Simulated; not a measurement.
One composition, many first guesses: H8O3Si3, drawn as O[Si](O)([SiH3])O[SiH3]. Multiplicity 1 throughout.

Atoms are numbered as in this geometry, which each start damages in one way:

```xyz
14

O     -1.3062    -1.1790    -1.8365
Si    -0.3839    -0.6071    -0.5066
O     -0.2916    -1.8556     0.6722
Si    -1.4399     1.1716     0.3571
O      1.1892    -0.1758    -1.0768
Si     2.2063     0.0595     0.2949
H     -1.2847    -0.4390    -2.4943
H     -1.2336    -2.0479     0.9093
H     -1.4547     2.2566    -0.6349
H     -2.8205     0.7958     0.6951
H     -0.7506     1.6226     1.5745
H      3.5496     0.4359    -0.1690
H      2.3239    -1.1844     1.0718
H      1.6966     1.1469     1.1431
```
Charge 0, spin multiplicity 1.

A. all coordinates scaled by 1.40
B. bond Si2-O3 stretched by 0.5 A
C. positions of O3 and Si6 exchanged
D. all coordinates scaled by 0.85
E. bond Si2-O5 stretched by 1.4 A
F. positions of Si2 and O3 exchanged

Problem. Which starts end as the molecule drawn (same bond graph) with PBE0/def2-TZVP, restricted?

Solution. A, B, D, E. The others end as: C → complex of H6O2Si3 + H2O (closest contact O···H 1.8 Å), O.O[Si](O)=[SiH][SiH3]; F → lost O–Si, Si–Si, O–H; formed O–O, Si–H, O–Si (bonds: 1 H–O, 7 H–Si, 1 O–O, 4 O–Si).

|  | first stationary point | ΔE (kcal/mol) |
|---|---|---|
| A | minimum | 0.0 |
| B | minimum | 0.0 |
| C | minimum of the loosely bound pieces | 76.4 |
| D | minimum | 0.0 |
| E | minimum | 0.0 |
| F | minimum | 148.5 |

ΔE is the electronic energy of the final structure above the lowest one found. Bonds are judged by distance (1.2 times the sum of covalent radii, 1.32 for bridging hydrogen, 1.5 where pieces are held stiffly; atoms across a flat four-ring of two O, N, S or halogen bridges, and doubly bridged s-block atoms, are not joined). An optimiser finds the nearest stationary point, so a lower structure may exist.
C: Distances between the pieces and their soft modes are only loosely converged.
